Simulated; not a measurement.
Reactions of CH7NSeSi (`CN[SiH2][SeH]`).

Isolated molecules relaxed with PBE0-D4/def2-TZVP; ΔE leaves out vibrations. CBS: MP2 limit from def2 TZ/QZ plus the TZ coupled-cluster correction, frozen cores. This one scheme is used for every species, atoms too. For atomizations the MP2-based limit and the directly extrapolated one differ by several kJ/mol either way, and by 10 to 25 for some Ge, Se and Sn compounds, so smaller differences from it don't rank the levels. DFT in def2-TZVPP. B3LYP here is the variant with VWN-RPA as its local correlation; programs differ in this. Open shells (•) are unrestricted, without spin–orbit coupling. Spin–orbit coupling would lower the free atoms: a little for C, Si; clearly for Se. Bonds to Ge, Se are less sure, by a few kJ/mol each and by 10 to 20 or more in all where they break to atoms, as the def2 sets lack core-valence functions. Scalar relativity is left out up to krypton. One conformer a species, not always the lowest.

| reaction | B3LYP-D4 (kcal/mol) | r2SCAN-D4 (kcal/mol) | PBE0-D4 (kcal/mol) | ωB97X-V (kcal/mol) |
| --- | --- | --- | --- | --- |
| `CN[SiH2][SeH]` + H₂O → `O[SiH2][SeH]` + CH₃NH₂ | -8.1 | -8.6 | -7.4 | -8.6 |
| `CN[SiH2][SeH]` → C• + 7 H• + N• + Se• + Si• | 873.3 | 870.2 | 868.9 | 876.6 |
| `CN[SiH2][SeH]` + CH₃OH → `CN[SiH2]OC` + H₂Se | -9.4 | -8.3 | -6.5 | -9.4 |
| `CN[SiH2][SeH]` + `CC=C=N` → `CN[SiH3]` + `CC([SeH])=C=N` | 26.5 | 27.8 | 27.7 | 26.8 |
| `CN[SiH2][SeH]` + `NBC(N)S` → `CN[SiH2]BN` + `NC(S)[SeH]` | 30.0 | 30.7 | 30.3 | 30.2 |
| `CN[SiH2][SeH]` + `OPO` → `OP(O)[SeH]` + `CN[SiH3]` | 9.8 | 9.3 | 10.7 | 11.8 |
| `CN[SiH2][SeH]` + `CO[SiH2]Cl` → `CN[SiH2]Cl` + `CO[SiH2][SeH]` | 1.6 | 1.6 | 1.4 | 1.3 |
| `CN[SiH2][SeH]` + `S=[CH][GeH3]` → `C[C](=S)[GeH3]` + `N[SiH2][SeH]` | -14.0 | -15.6 | -14.8 | -13.9 |
| `CN[SiH2][SeH]` + H₂S → `S[SiH2][SeH]` + CH₃NH₂ | 1.0 | -0.1 | -0.9 | 0.5 |
| `CN[SiH2][SeH]` → `C[SiH](N)[SeH]` | -18.9 | -20.4 | -19.6 | -19.1 |

(1) Give the CCSD(T)/CBS values in the same order. (An estimate is asked.)

Largest T1 diagnostic: 0.014, for `C[C](=S)[GeH3]`.

Answers

(1) The calculation gave: -7.5, 874.0, -8.3, 27.7, 30.7, 11.9, 1.4, -14.6, 0.5, -20.1 kcal/mol.

Wall times of runs on species here (3 to 14 atoms): PBE0-D4/def2-TZVPP single point (24 runs), 0.2 to 5.5 s each on 2 to 4 threads, plus one NVIDIA H100 GPU for one of the runs; B3LYP-D4/def2-TZVPP single point (24 runs), 0.25 to 8 s each on 2 to 4 threads, plus one NVIDIA H100 GPU for one of the runs; PBE0-D4/def2-TZVP relaxation (24 runs), 0.6 to 96 s each on 2 to 4 threads, plus one NVIDIA H100 GPU for one of the runs; PBE0-D4/def2-TZVP vibrational analysis (20 runs), 0.8 s to 2.8 min each on 2 to 4 threads. They ran on various AMD EPYC, Arm Neoverse and Intel Xeon processors (where recorded). Some hosts and some GPUs were shared, and the program was a development build.
